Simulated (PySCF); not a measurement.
Match the calculated data to a structure.

All candidates are C7H9PS.

* UV, first state: lowest singlet excitation: 5.40 eV (229 nm, f = 0.001) [TDDFT PBE0/def2-SVPD]
* Polarisability: 123.5 au [PBE0/def2-SVPD]
* UV, strongest line: among the 10 lowest singlet transitions: S10 at 6.33 eV (196 nm, f = 0.070) [TDDFT PBE0/def2-SVPD]
* 13C NMR: chemical shifts (computed TMS as zero) by class: 137.4 (2 C), 79.5 (1 C), 78.5 (1 C), 42.9 (2 C), 31.4 (1 C) ppm [GIAO PBE0/pcSseg-1]
* Dipole: 4.47 D [PBE0/def2-SVPD]
* NMR, other nuclei: isotropic shieldings of nuclei other than C and H, by class: 273 (1 P), 688 (1 S) ppm [GIAO PBE0/pcSseg-1]
* Rotational structure: rotational constants A, B, C: 1.612, 1.064, 0.795 GHz [PBE0-D3(BJ)/def2-SVP]
* Triplet: lowest triplet excitation (Tamm–Dancoff): 4.26 eV [TDA PBE0/def2-SVPD]
* 1H NMR: chemical shifts (computed TMS as zero) by class: 5.95 (2 H), 2.99 (2 H), 2.66 (2 H), 2.38 (2 H), 1.94 (1 H) ppm [GIAO PBE0/pcSseg-1]

Electronic properties: PySCF, gas phase, density fitting. Levels stand in brackets. One conformer (not necessarily the lowest) at the PBE0-D3(BJ)/def2-SVP geometry, without solvent, vibrations or thermal averaging. NMR classes are plain means over equivalent atoms (diastereotopic ones count apart unless rotation or inversion swaps them), as if these changed places fast.

Question: Which candidate is it?
A. `CSc1ccc(C)pc1`
B. `C#CCP1(=S)CC=CC1`
C. `CSc1ccc(C)cp1`

Answer: B. It is `C#CCP1(=S)CC=CC1`. Numbering: `[CH:1]#[C:2][CH2:3][P:4]1(=[S:5])[CH2:6][CH:7]=[CH:8][CH2:9]1`. 7 carbons fall into 5 classes; from least to most shielded: alkene CH carbon [C7/C8] (137.4 ppm, 2 C), alkyne carbon [C2] (79.5 ppm), terminal alkyne carbon [C1] (78.5 ppm), ring sp3 carbon bound to phosphorus [C6/C9] (42.9 ppm, 2 C), chain sp3 carbon bound to phosphorus [C3] (31.4 ppm). Hydrogen classes from least to most shielded: 2 H on 2 alkene CH carbons, C7/C8 (5.95 ppm), 2 H on 2 like atoms (sp3 carbon bound to phosphorus), C6/C9 (2.99 ppm), 2 H on an sp3 carbon bound to phosphorus, C3 (2.66 ppm), 2 H on 2 like atoms (sp3 carbon bound to phosphorus), C6/C9 (2.38 ppm), 1 H on a terminal alkyne carbon, C1 (1.94 ppm). The other shieldings belong to: 273 ppm, phosphorus bonded to 3 C and S [P4]; 688 ppm, sulfur bonded to P [S5]. The optimised geometry has point group Cs and is an asymmetric top.

The others, at the same levels:
- `CSc1ccc(C)pc1` fails: it has 7 carbon classes against 5; its computed 13C shifts are 172.8 (1 C), 150.5 (1 C), 149.7 (1 C), 139.6 (1 C), 132.7 (1 C), 25.7 (1 C), 17.1 (1 C) ppm, 1H shifts are 7.89 (1 H), 7.72 (1 H), 7.38 (1 H), 2.69 (3 H), 2.30 (3 H) ppm and rotational constant A is 2.961 GHz (against 1.612 GHz).
- `CSc1ccc(C)cp1` fails: its computed lowest singlet excitation is 3.81 eV (325 nm, f = 0.045) (against 5.40 eV), lowest triplet excitation (Tamm–Dancoff) is 2.81 eV (against 4.26 eV) and strongest line among the 10 lowest singlet transitions is S5 at 5.37 eV (231 nm, f = 0.252) (against S10 at 6.33 eV).

Each candidate is one conformer, not necessarily the lowest. Dipoles, sizes and rotational constants follow the conformer. The torsions of the flexible species, by atom-mapped SMILES:
- `[CH3:1][S:2][c:3]1[cH:4][cH:5][c:6]([CH3:7])[p:8][cH:9]1`: C1–S2–C3–C4 179°
- `[CH3:1][S:2][c:3]1[cH:4][cH:5][c:6]([CH3:7])[cH:8][p:9]1`: C1–S2–C3–C4 180°

The conformers of `C#CCP1(=S)CC=CC1` aren't listed.

Wall-clock times with 18 atoms in the input: PBE0/pcSseg-1 NMR shielding (2 runs), 29 to 49 s each; PBE0-D3(BJ)/def2-SVP geometry optimisation (2 runs), 66 s to 1.7 min each; TDDFT PBE0/def2-SVPD (2 runs), 4.7 to 5.8 min each. They ran on one thread of various AMD EPYC and Arm Neoverse processors. This isn't a like-for-like benchmark. The hosts were shared with other jobs, which can slow a run.
